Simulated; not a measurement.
Reaction (redistribution): `C#C[Se][SiH3]` + `BCC#C` → `C#C[SeH]` + `BC([SiH3])C#C`

Program: an electronic-structure code. Geometries: PBE0-D4/def2-TZVP. ΔE: electronic, gas phase. CBS: MP2 limit from def2 TZ/QZ plus the TZ coupled-cluster correction, frozen cores. Functionals use def2-TZVPP. For Se outer-core shells are correlated without core-valence functions, which leaves a few kJ/mol of doubt a bond. Scalar relativity is left out up to krypton. One conformer a species, not always the lowest.

| level | ΔE (kJ/mol) |
| --- | --- |
| r2SCAN-D4 | 46.9 |
| PBE0-D4 | 48.7 |
| ωB97X-V | 49.1 |
| B2PLYP | 50.1 |
| r2SCAN | 47.5 |
| PBE0 | 50.4 |
| SCS-MP2/def2-TZVPP | 48.1 |
| CCSD/def2-TZVPP | 47.3 |

**Question.** What does CCSD(T)/CBS give? (Estimate.)

**Answer.** The calculation gave: +49.5 kJ/mol. The listed levels differ from it by -2.6, -0.8, -0.4, 0.6, -2.0, 0.9, -1.4, -2.2 kJ/mol.

Largest T1 diagnostic among the species: 0.013.

In def2-TZVPP, CCSD(T) changes the Hartree–Fock value by −17.1 kJ/mol (the triples alone add −2.3 kJ/mol) and MP2 changes it by −15.4 kJ/mol. From PBE to PBE0 (25 % exact exchange), in def2-TZVPP and without D4, ΔE moves by +3.0 kJ/mol. The D4 term adds −3.2 kJ/mol with B3LYP and −1.7 kJ/mol with PBE0; it sums over pairs of atoms, weighted by their polarisabilities, and B3LYP, whose exchange is more repulsive, gets the larger term.

B3LYP here is the variant with VWN-RPA as its local correlation; programs differ in this.

CCSD(T)/CBS has its own doubt, a few kJ/mol and more with outer-core shells, so smaller differences from it don't rank the levels.

Wall-clock times of runs on species here (5 to 12 atoms): PBE0-D4/def2-TZVPP single point (4 runs), 1.1 to 3.4 s each on 2 to 4 threads; wB97X-V/def2-TZVPP single point (4 runs), 2.5 to 9.5 s each on 2 to 4 threads; PBE0-D4/def2-TZVP relaxation (4 runs), 9 to 23 s each on 2 to 4 threads; PBE0-D4/def2-TZVP vibrational analysis (3 runs), 39 s to 2.3 min each on 2 threads. They ran on various AMD EPYC, Arm Neoverse and Intel Xeon processors. The hosts were shared with other jobs. The program was a development build.
